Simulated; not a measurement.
Steps of a relaxation of CH5AlO2Si (`[OH][Al]1[CH2][SiH]1O`) with RKS PBE-D4/def2-SVP.

```sh
$ dft run in.yaml --threads 4 --pin off --events-out ev --progress --plain --max-ram 10444MiB
```

```yaml
crystal:
  periodic: [false, false, false]
  atoms:
    - {symbol: O, position_ang: [-3.106600, -0.253800, 0.573500]}
    - {symbol: Al, position_ang: [-1.407400, -0.087100, 0.029900]}
    - {symbol: C, position_ang: [0.146400, 0.852400, -0.663200]}
    - {symbol: Si, position_ang: [0.905300, -0.856400, -0.308600]}
    - {symbol: O, position_ang: [1.774300, -0.875600, 1.112400]}
    - {symbol: H, position_ang: [-3.141300, 0.057900, 1.518200]}
    - {symbol: H, position_ang: [0.621400, 1.632900, 0.025500]}
    - {symbol: H, position_ang: [0.172500, 1.124100, -1.734400]}
    - {symbol: H, position_ang: [1.537000, -1.303800, -1.472900]}
    - {symbol: H, position_ang: [2.581500, -0.341600, 0.922600]}
basis:
  gaussian: {orbitals: def2-SVP}
hamiltonian: {xc: pbe, dispersion: d4}
relax: {f_tol: 0.03, max_steps: 200}
```

Positions (Å) and forces (eV/Å) along the path, 14 of 20 steps:

```xyz
10
step=1 energy=-19665.4029 eV
O    -3.107   -0.254    0.574    1.351    0.739    0.481
Al   -1.407   -0.087    0.030   -0.208   -1.322    0.070
C     0.146    0.852   -0.663    0.091    1.642    0.815
Si    0.905   -0.856   -0.309   -3.277   -0.246    1.346
O     1.774   -0.876    1.112    1.201    0.435    0.202
H    -3.141    0.058    1.518   -0.276   -0.280   -0.707
H     0.621    1.633    0.025   -0.388   -0.206   -0.818
H     0.172    1.124   -1.734    0.106    0.389   -0.123
H     1.537   -1.304   -1.473    1.396   -0.911   -1.785
H     2.582   -0.342    0.923    0.004   -0.239    0.518
10
step=2 energy=-19665.8319 eV
O    -3.093   -0.189    0.498    1.184    0.171    0.301
Al   -1.376   -0.202    0.036   -1.000    0.058    0.193
C     0.133    0.875   -0.599   -0.290    0.495    0.117
Si    0.828   -0.906   -0.237   -0.112    0.306    0.646
O     1.880   -0.824    1.094    0.470    0.067   -0.219
H    -3.177    0.068    1.445   -0.230   -0.144   -0.417
H     0.544    1.693    0.059   -0.189   -0.282   -0.270
H     0.166    1.199   -1.661    0.072    0.072   -0.014
H     1.487   -1.425   -1.442    0.404   -0.472   -0.639
H     2.692   -0.340    0.809   -0.308   -0.271    0.299
10
step=3 energy=-19665.9250 eV
O    -3.056   -0.189    0.519    0.848    0.162    0.155
Al   -1.366   -0.185    0.035   -0.745   -0.031    0.094
C     0.103    0.931   -0.632   -0.128    0.059   -0.095
Si    0.843   -0.855   -0.249    0.273   -0.104    0.281
O     1.874   -0.875    1.118    0.180    0.229   -0.472
H    -3.168    0.030    1.468   -0.225   -0.099   -0.205
H     0.474    1.770    0.000    0.004   -0.038   -0.005
H     0.140    1.250   -1.698    0.061   -0.013    0.017
H     1.515   -1.499   -1.451   -0.009    0.061    0.029
H     2.723   -0.428    0.893   -0.260   -0.225    0.199
10
step=4 energy=-19665.9748 eV
O    -2.996   -0.037    0.573   -0.292    0.123    0.301
Al   -1.396   -0.192    0.021    0.243    0.075    0.030
C     0.044    0.921   -0.666    0.213   -0.432   -0.173
Si    0.839   -0.854   -0.243    0.418    0.284   -0.087
O     1.927   -0.811    1.044   -0.257   -0.186    0.444
H    -3.335   -0.068    1.483   -0.020   -0.143   -0.182
H     0.450    1.714   -0.003   -0.143    0.170    0.060
H     0.194    1.215   -1.724   -0.008    0.117   -0.065
H     1.520   -1.457   -1.463   -0.149   -0.025   -0.002
H     2.838   -0.482    0.981   -0.006    0.018   -0.326
10
step=5 energy=-19666.0787 eV
O    -2.966    0.066    0.638   -0.077    0.137    0.250
Al   -1.357   -0.123    0.083    0.039   -0.210   -0.212
C     0.081    0.929   -0.731    0.029    0.059   -0.145
Si    0.874   -0.808   -0.218   -0.411    0.325    0.194
O     1.923   -0.760    1.092    0.331   -0.101    0.278
H    -3.392   -0.257    1.452    0.169   -0.058   -0.282
H     0.283    1.801   -0.052    0.113   -0.244   -0.069
H     0.294    1.247   -1.776   -0.132    0.056    0.078
H     1.467   -1.509   -1.427   -0.038    0.040    0.032
H     2.877   -0.637    0.942   -0.022   -0.004   -0.123
10
step=6 energy=-19666.0419 eV rejected
O    -2.955    0.171    0.674   -1.398   -1.289    1.793
Al   -1.363   -0.095    0.097    0.144   -0.123   -0.175
C     0.082    0.928   -0.758    0.066    0.261    0.117
Si    0.870   -0.779   -0.153   -0.345    0.293   -0.036
O     1.979   -0.723    1.107    1.083   -0.032    0.038
H    -3.456   -0.395    1.382    1.400    1.367   -1.838
H     0.270    1.802   -0.061   -0.005   -0.408   -0.240
H     0.302    1.261   -1.800   -0.080   -0.026    0.198
H     1.409   -1.515   -1.366   -0.040   -0.031    0.053
H     2.945   -0.706    0.881   -0.824   -0.012    0.090
10
step=7 energy=-19666.1442 eV
O    -2.944    0.131    0.655   -0.191    0.032    0.203
Al   -1.367   -0.135    0.047    0.056   -0.059   -0.003
C     0.076    0.934   -0.737    0.038   -0.026   -0.060
Si    0.871   -0.784   -0.163   -0.253    0.218    0.092
O     1.970   -0.752    1.116    0.189   -0.041    0.028
H    -3.387   -0.320    1.397    0.167    0.007   -0.243
H     0.257    1.798   -0.045    0.008   -0.171   -0.064
H     0.286    1.263   -1.778    0.012    0.025    0.063
H     1.405   -1.518   -1.380    0.015    0.022    0.044
H     2.915   -0.667    0.890   -0.043   -0.008   -0.059
10
step=8 energy=-19666.1739 eV
O    -2.960    0.170    0.660   -0.068   -0.052    0.082
Al   -1.379   -0.123    0.054   -0.029    0.046    0.034
C     0.074    0.931   -0.739    0.062    0.036    0.047
Si    0.858   -0.763   -0.110   -0.040    0.144    0.112
O     2.019   -0.739    1.123    0.312    0.016   -0.202
H    -3.394   -0.375    1.341    0.113    0.047   -0.147
H     0.233    1.798   -0.038   -0.051   -0.207   -0.113
H     0.322    1.261   -1.771    0.000    0.019    0.080
H     1.363   -1.519   -1.323   -0.015   -0.024    0.006
H     2.946   -0.692    0.804   -0.284   -0.026    0.100
10
step=10 energy=-19666.2050 eV
O    -3.010    0.174    0.581   -0.167   -0.113    0.128
Al   -1.387   -0.076    0.087    0.151    0.015   -0.028
C     0.094    0.920   -0.735    0.022    0.013   -0.148
Si    0.849   -0.715    0.001    0.168    0.047    0.040
O     2.153   -0.668    1.085    0.197   -0.015   -0.240
H    -3.384   -0.428    1.253    0.010    0.126   -0.097
H     0.136    1.764    0.002    0.000   -0.041    0.032
H     0.411    1.310   -1.728   -0.064   -0.035    0.128
H     1.191   -1.592   -1.189   -0.013    0.003    0.027
H     3.029   -0.741    0.647   -0.306    0.000    0.158
10
step=13 energy=-19666.2163 eV rejected
O    -3.033    0.147    0.512    0.079   -0.062    0.048
Al   -1.364   -0.075    0.143   -0.131   -0.029    0.040
C     0.084    0.914   -0.738    0.009   -0.037   -0.015
Si    0.895   -0.671    0.012   -0.116   -0.026   -0.006
O     2.240   -0.565    1.027    0.329   -0.083   -0.146
H    -3.459   -0.383    1.210    0.041    0.056   -0.073
H     0.101    1.716    0.051    0.033    0.000    0.008
H     0.368    1.371   -1.706    0.011    0.014   -0.033
H     1.172   -1.657   -1.110    0.013    0.085    0.023
H     3.078   -0.847    0.602   -0.267    0.083    0.155
10
step=16 energy=-19666.2183 eV rejected
O    -3.032    0.136    0.520    0.077    0.017   -0.030
Al   -1.368   -0.084    0.135   -0.145   -0.048    0.082
C     0.082    0.910   -0.736   -0.008    0.072   -0.083
Si    0.892   -0.660    0.012    0.036   -0.093    0.065
O     2.251   -0.527    1.008   -0.097    0.036    0.041
H    -3.468   -0.375    1.222    0.026   -0.001   -0.017
H     0.098    1.713    0.051    0.008    0.029   -0.036
H     0.383    1.347   -1.709   -0.028    0.052    0.024
H     1.177   -1.619   -1.126    0.033   -0.007    0.003
H     3.067   -0.891    0.627    0.099   -0.057   -0.050
10
step=17 energy=-19666.2205 eV
O    -3.028    0.149    0.523    0.014   -0.007   -0.001
Al   -1.368   -0.085    0.141   -0.033   -0.005    0.012
C     0.078    0.910   -0.738    0.003    0.006    0.000
Si    0.893   -0.669    0.013    0.001   -0.001   -0.005
O     2.246   -0.546    1.019    0.033   -0.005   -0.010
H    -3.467   -0.378    1.212    0.003    0.005   -0.003
H     0.103    1.717    0.045   -0.001    0.003   -0.003
H     0.364    1.358   -1.710    0.002    0.002   -0.004
H     1.192   -1.627   -1.122    0.003    0.001   -0.003
H     3.070   -0.880    0.619   -0.026    0.002    0.016
10
step=19 energy=-19666.2209 eV
O    -3.025    0.143    0.526   -0.014    0.002    0.001
Al   -1.368   -0.092    0.140   -0.002   -0.007    0.014
C     0.072    0.914   -0.738    0.022    0.003   -0.014
Si    0.899   -0.657    0.013   -0.003    0.004    0.000
O     2.258   -0.524    1.009    0.039   -0.016   -0.026
H    -3.468   -0.377    1.217    0.007    0.002   -0.004
H     0.091    1.728    0.037   -0.006   -0.001    0.004
H     0.358    1.356   -1.714   -0.003    0.001    0.008
H     1.203   -1.611   -1.124    0.002   -0.008   -0.004
H     3.063   -0.931    0.639   -0.042    0.020    0.023
10
step=20 energy=-19666.2210 eV
O    -3.023    0.146    0.525    0.000   -0.002    0.000
Al   -1.367   -0.100    0.136   -0.024    0.004    0.015
C     0.072    0.913   -0.739    0.007   -0.007   -0.014
Si    0.901   -0.656    0.011    0.002    0.007   -0.011
O     2.259   -0.521    1.007   -0.014    0.019    0.017
H    -3.462   -0.370    1.221   -0.001   -0.002    0.000
H     0.079    1.726    0.038    0.001    0.003   -0.002
H     0.355    1.358   -1.715    0.008    0.005    0.012
H     1.208   -1.607   -1.127    0.001   -0.013   -0.008
H     3.061   -0.940    0.647    0.022   -0.013   -0.009
```

Run time 12 s (4 threads of an Intel Xeon 6975P-C on a shared host); peak host memory 0.16 GiB.
